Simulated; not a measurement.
A set of 12 reactions (redistribution), with CCSD(T)/CBS values in kJ/mol:

```csv
reaction,ΔE
`BN[SiH2]C=C` + `C[O][Al]([OH])[OH]` → `BN[SiH2]OC` + `C=[CH][Al]([OH])[OH]`,24.4
`BN([SiH3])[SiH2]C` + `CC(C)BCl` → `BN([SiH3])[SiH2]Cl` + `CBC(C)C`,-2.1
`C=C[SiH](O)Cl` + `C[N]=[W]([F])([Cl])([Cl])[Cl]` → `C=C[SiH](Cl)Cl` + `C[N]=[W]([OH])([F])([Cl])[Cl]`,46.8
`BN[SiH2]C=C` + `[SiH3]B[SiH2][SiH3]` → `BN[SiH2][SiH3]` + `C=CB[SiH2][SiH3]`,-26.7
`[CH3][In]([CH3])[F]` + `[Cl][SbH2]` → `[CH3][In]([F])[Cl]` + `[CH3][SbH2]`,-47.6
`[F][AlH][SiH2][SiH2][AlH2]` + `CB(O)F` → `O[B](F)[AlH][F]` + `C[SiH2][SiH2][AlH2]`,117.5
`COB(N)[SiH3]` + `[SH][In]([Cl])[Cl]` → `COB(N)S` + `[SiH3][In]([Cl])[Cl]`,-32.3
`B[SiH](O)OC` + `C[SiH](F)F` → `B[SiH](O)F` + `CO[SiH](C)F`,0.3
`[F][Sn]([F])([F])[GeH3]` + `O=C=N[SiH2]Cl` → `O=C=[N][Sn]([F])([F])[F]` + `Cl[SiH2][GeH3]`,122.4
`NB(N)CO` + `C=C[Si](N)(O)Cl` → `NB(Cl)CO` + `C=C[Si](N)(N)O`,34.0
`B[CH2][GeH2][F]` + `[Cl][GeH2][Cl]` → `[F][GeH2][Cl]` + `B[CH2][GeH2][Cl]`,-4.2
`C[O][Hf]([NH2])([OH])[OH]` + `[CH3][Ga]([NH2])[Cl]` → `[NH2][Hf]([NH2])([OH])[OH]` + `C[O][Ga]([CH3])[Cl]`,65.4
```

Computed with an electronic-structure code on PBE0-D4/def2-TZVP structures; ΔE is electronic, products minus reactants. CBS: MP2 limit from def2 TZ/QZ plus the TZ coupled-cluster correction, frozen cores. This one scheme is used for every species. DFT in def2-TZVPP. B3LYP here is the variant with VWN-RPA as its local correlation; programs differ in this. Elements past krypton have def2 core potentials. For Ga, Ge, Hf, In, Sb, Sn, W outer-core shells are correlated without core-valence functions, which leaves a few kJ/mol of doubt a bond. Scalar relativity is left out up to krypton. One conformer a species, not always the lowest. Close contacts that the SMILES don't draw, and that count in the energies: Al···F 1.96 Å in `[F][AlH][SiH2][SiH2][AlH2]`.

(1) Give the mean, mean absolute and largest difference (level minus CCSD(T)/CBS, kJ/mol) for: PBE-D4, r2SCAN-D4, B3LYP-D4, ωB97X-V, ωB97M-V, B2PLYP, PBE0, B3LYP, HF/def2-TZVPP, CCSD/def2-TZVPP, CCSD(T)/def2-TZVPP, MP2/def2-QZVPP, MP2/CBS(def2), CCSD/CBS(def2). (Best estimate.)

The largest T1 diagnostic in the set is 0.019, for `C[N]=[W]([OH])([F])([Cl])[Cl]` (customary mark 0.02).

CCSD(T)/CBS is a level of theory with its own doubt, and the functionals carry their triple-zeta basis error, so these figures describe this set and don't rank the functionals.

## Answers

(1) The calculation gave: 
```csv
level,mean,mean absolute,largest
PBE-D4,0.2,2.9,-7.3
r2SCAN-D4,0.9,2.6,7.9
B3LYP-D4,1.0,3.6,13.9
ωB97X-V,-0.2,1.1,-2.8
ωB97M-V,0.9,2.0,7.2
B2PLYP,0.1,2.6,9.3
PBE0,0.4,2.3,-7.8
B3LYP,0.5,4.6,16.0
HF/def2-TZVPP,-1.0,6.2,20.5
CCSD/def2-TZVPP,-0.7,1.7,-4.5
CCSD(T)/def2-TZVPP,-1.0,2.1,-6.1
MP2/def2-QZVPP,0.5,2.0,6.2
MP2/CBS(def2),0.8,2.2,8.8
CCSD/CBS(def2),0.3,1.3,3.4
```

Wall-clock times of runs on species here (4 to 16 atoms): PBE-D4/def2-TZVPP single point (47 runs), 0.9 to 13 s each on 2 to 4 threads, plus one NVIDIA H100 GPU for 6 of the runs; wB97X-V/def2-TZVPP single point (47 runs), 2.5 to 28 s each on 2 to 4 threads, plus one NVIDIA H100 GPU for 6 of the runs; MP2/def2-QZVPP single point (44 runs), 3.6 to 47 s each on 2 to 4 threads, plus one NVIDIA H100 GPU for 7 of the runs; PBE0-D4/def2-TZVP vibrational analysis (36 runs), 16 s to 11 min each on 2 to 4 threads, plus one NVIDIA H100 GPU for 5 of the runs. They ran on various AMD EPYC, Arm Neoverse and Intel Xeon processors (where recorded). Some hosts and some GPUs were shared with other jobs. The program was a development build.
